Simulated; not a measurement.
Compare A (`C[Si@H]1O[C@@H]1I`) with its isomer B (`OC1(I)C[SiH2]1`).

Computed with an electronic-structure code on PBE0-D4/def2-TZVP structures; ΔE is electronic, products minus reactants. CBS: MP2 limit from def2 TZ/QZ plus the TZ coupled-cluster correction, frozen cores. Functionals use def2-TZVPP. def2 core potentials past Kr. For I outer-core shells are correlated without core-valence functions, which leaves a few kJ/mol of doubt a bond. One conformer a species, not always the lowest.

Task: Which isomer does CCSD(T)/CBS put lower? Give the gap. (Estimate.)

Result: Computed: A, by 31.7 kcal/mol.

Task: Give E(B) − E(A) in kcal/mol with PBE-D4, r2SCAN-D4, CCSD/def2-TZVPP, HF/def2-TZVPP, B2PLYP, PBE0-D4, MP2/def2-TZVPP. (Best estimate.)

Result: Computed: PBE-D4 29.8, r2SCAN-D4 32.2, CCSD/def2-TZVPP 32.3, HF/def2-TZVPP 34.4, B2PLYP 33.2, PBE0-D4 30.0, MP2/def2-TZVPP 32.0. None reverses the order clearly.

Largest T1 diagnostic: 0.012.

The D4 term adds −1.2 kcal/mol with B3LYP and −0.6 kcal/mol with PBE0; it sums over pairs of atoms, weighted by their polarisabilities, and B3LYP, whose exchange is more repulsive, gets the larger term. In def2-TZVPP, CCSD(T) changes the Hartree–Fock value by −2.6 kcal/mol (the triples alone add −0.5 kcal/mol) and MP2 changes it by −2.4 kcal/mol.

B3LYP here is the variant with VWN-RPA as its local correlation; programs differ in this.

Wall-clock times of runs on species here (10 atoms): PBE-D4/def2-TZVPP single point (2 runs), 1.1 to 2.8 s each; PBE0-D4/def2-TZVPP single point (2 runs), 1.2 to 3.8 s each; PBE0-D4/def2-TZVP relaxation (2 runs), 14 to 45 s each; CCSD(T)/def2-TZVPP single point (2 runs), 74 s to 4.4 min each. They ran on 4 threads of AMD EPYC 9R45 or Arm Neoverse V1. The hosts were shared, so the times are rough. The program was a development build.
